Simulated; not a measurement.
Species: Pd+. Configuration: [Ar] 3d10 4s2 4p5 4d9 5s1 (not the ground configuration). All-electron calculation, Dirac Kohn-Sham, PBEsol, spin-unpolarised, spherical densities, finite nucleus; open shells fill j = l - 1/2 first; Fermi nuclear charge, rms radius 4.5318 fm. Program: a radial shooting solver on a logarithmic mesh with Libxc functionals.

Normalised radial functions P(r) = r R(r) (large component), r in bohr:

r	4p1/2	4p3/2	5p3/2
0.005535	0.0194	0.0131	0.0034
0.007442	0.0309	0.0225	0.0058
0.009926	0.0484	0.0375	0.0097
0.01335	0.0761	0.0621	0.0160
0.01794	0.1174	0.0999	0.0258
0.02412	0.1756	0.1548	0.0400
0.03243	0.2501	0.2275	0.0588
0.04361	0.3314	0.3105	0.0802
0.05863	0.3932	0.3797	0.0980
0.07819	0.3894	0.3903	0.1004
0.1051	0.2632	0.2848	0.0727
0.1413	-0.0138	0.0266	0.0054
0.19	-0.3717	-0.3277	-0.0861
0.2555	-0.6081	-0.5874	-0.1508
0.3435	-0.4807	-0.5052	-0.1231
0.4618	0.0664	0.0022	0.0161
0.616	0.7349	0.6674	0.1840
0.8281	1.1236	1.0929	0.2499
1.113	1.0024	1.0166	0.1194
1.497	0.5920	0.6251	-0.1539
2.013	0.2335	0.2583	-0.4286
2.706	0.0583	0.0684	-0.5772
3.638	0.0082	0.0104	-0.5423
4.852	0.0006	0.0008	-0.3763
6.524	0.0000	0.0000	-0.1798
8.771	0.0000	0.0000	-0.0537
11.79	0.0000	0.0000	-0.0089

4p1/2: eigenvalue -70.892 eV, 2 radial nodes at r = 0.140, 0.449 bohr, <r> = 1.01 bohr, 90 % of the charge inside 1.49 bohr. 4p3/2: eigenvalue -66.310 eV, 2 radial nodes at r = 0.145, 0.461 bohr, <r> = 1.04 bohr, 90 % of the charge inside 1.54 bohr. 5p3/2 (empty): eigenvalue -7.115 eV, 3 radial nodes at r = 0.144, 0.449, 1.28 bohr, <r> = 3.56 bohr, 90 % of the charge inside 5.35 bohr.

The run behind this needed 0.17 s on one thread (processor not recorded).
